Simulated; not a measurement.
Reactions of `O=CO`.

Calculated with an electronic-structure code (gas phase, PBE0-D4/def2-TZVP geometries, no zero-point term in ΔE). CBS: MP2 limit from def2 TZ/QZ plus the TZ coupled-cluster correction, frozen cores. Small cases extrapolate CCSD(T) itself. No spin–orbit coupling; open shells (•) take unrestricted orbitals. Spin–orbit coupling would lower the free atoms: a little for C, F, O. Bonds to Ga are less sure, by a few kJ/mol each and by 10 to 20 or more in all where they break to atoms, as the def2 sets lack core-valence functions. Scalar relativity is left out up to krypton. Each species was taken in one conformer, which may not be the lowest.

(1) Order these by ΔE at CCSD(T)/CBS, lowest first. (Estimate.)
A. `O=CO` + H• → `O=[C]O`• + H₂
B. `O=CO` + F• → `O=[C]O`• + H–F
C. `O=CO` → C• + 2 H• + 2 O•
D. `O=CO` + `[CH3]`• → `O=[C]O`• + CH₄
E. `O=CO` → `O=[C]O`• + H•
F. `O=CO` + `[SiH3]`• → `O=[C]O`• + SiH₄
G. `O=CO` + `[SH][GaH2]` → `O=C[S][GaH2]` + H₂O

Largest T1 diagnostic: 0.022, for `O=[C]O`•.

Extrapolated directly: `O=CO` → C• + 2 H• + 2 O•; `O=CO` + `[CH3]`• → `O=[C]O`• + CH₄; `O=CO` + H• → `O=[C]O`• + H₂; `O=CO` → `O=[C]O`• + H•; `O=CO` + F• → `O=[C]O`• + H–F; `O=CO` + `[SiH3]`• → `O=[C]O`• + SiH₄.

Answers

(1) B (-145.4 kJ/mol), D (-22.3 kJ/mol), A (-9.9 kJ/mol), G (+34.8 kJ/mol), F (+43.8 kJ/mol), E (+448.6 kJ/mol), C (+2093.8 kJ/mol).

Wall-clock times of runs on species here (2 to 7 atoms): PBE0-D4/def2-TZVP relaxation (11 runs), 0.15 to 44 s each; PBE0-D4/def2-TZVP vibrational analysis (11 runs), 0.15 s to 2.2 min each. They ran on 2 threads of various AMD EPYC and Arm Neoverse processors (where recorded). Some hosts were shared, and the program was a development build.
